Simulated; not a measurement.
Consider the ligand exchange at the Si–O bond: `[NH2][In]([NH2])[O][SiH3]` + `CO[SiH](O)O` → `CO[SiH](O)O[SiH3]` + `[NH2][In]([NH2])[OH]`.

Program: an electronic-structure code. Geometries: PBE0-D4/def2-TZVP. ΔE: electronic, gas phase. CCSD(T)/CBS adds triple-zeta CCSD(T) − MP2 to the extrapolated MP2 energy (def2 sets, frozen cores). Functionals use def2-TZVPP. def2 core potentials past Kr. For In outer-core shells are correlated without core-valence functions, which leaves a few kJ/mol of doubt a bond. Each species was taken in one conformer, which may not be the lowest.

`[NH2][In]([NH2])[O][SiH3]`:

```xyz
12

N     0.251   -2.708    0.790
In   -0.256   -0.783    0.541
N    -1.706    0.376    1.312
O     0.954    0.154   -0.735
Si    0.995    1.610   -1.443
H     0.032   -3.123    1.685
H     1.213   -2.911    0.560
H    -1.934    1.181    0.745
H    -2.561   -0.088    1.583
H     1.153    1.479   -2.918
H    -0.266    2.381   -1.194
H     2.126    2.433   -0.926
```

`CO[SiH](O)O`:

```xyz
11

C    -1.146   -1.058    0.798
O     0.041   -0.298    0.755
Si    0.401    0.765   -0.435
O     0.619    0.083   -1.900
O     1.792    1.486    0.026
H    -2.032   -0.433    0.637
H    -1.136   -1.848    0.041
H    -1.224   -1.518    1.784
H    -0.727    1.700   -0.621
H     1.442   -0.384   -2.052
H     1.970    1.505    0.967
```

`CO[SiH](O)O[SiH3]`:

Cartesian coordinates in Å:
```
C -1.081 1.618 -1.365
O 0.194 1.087 -1.080
Si 0.478 -0.488 -0.761
O 2.092 -0.650 -0.593
O -0.229 -0.982 0.612
Si 0.015 -1.113 2.229
H -1.696 1.669 -0.461
H -0.952 2.629 -1.756
H -1.611 1.021 -2.115
H -0.073 -1.326 -1.846
H 2.644 0.002 -1.026
H -1.315 -1.222 2.878
H 0.812 -2.328 2.529
H 0.722 0.083 2.754
```

`[NH2][In]([NH2])[OH]`:

Cartesian coordinates in Å:
```
N -0.319 -1.802 -0.427
In 0.110 0.147 -0.101
N 0.243 1.072 1.683
O 0.805 1.230 -1.618
H -0.936 -2.242 0.241
H -0.646 -2.026 -1.357
H -0.437 0.811 2.383
H 0.282 2.080 1.628
H 0.897 0.730 -2.432
```

| level | ΔE (kJ/mol) |
| --- | --- |
| B2PLYP | 6.0 |
| MP2/def2-QZVPP | 7.3 |

(1) What does CCSD(T)/CBS give? (Best estimate.)

Largest T1 diagnostic among the species: 0.015.

Results:

(1) The program gave: +6.9 kJ/mol. The listed levels differ from it by -0.9, 0.4 kJ/mol.

CCSD(T)/CBS has its own doubt, a few kJ/mol and more with outer-core shells, so smaller differences from it don't rank the levels.

Wall times of runs on species here (9 to 14 atoms): PBE0-D4/def2-TZVPP single point (4 runs), 2.9 to 11 s each on 2 to 4 threads, plus one NVIDIA H100 GPU for one of the runs; MP2/def2-QZVPP single point (4 runs), 7 to 57 s each on 2 to 4 threads, plus one NVIDIA H100 GPU for one of the runs; CCSD(T)/def2-TZVPP single point (4 runs), 19 s to 5.4 min each on 2 to 4 threads, plus one NVIDIA H100 GPU for one of the runs; PBE0-D4/def2-TZVP vibrational analysis (3 runs), 2.6 to 7.2 min each on 4 threads. They ran on various AMD EPYC and Intel Xeon processors (where recorded). Some hosts and some GPUs were shared, so the times are rough. The program was a development build.
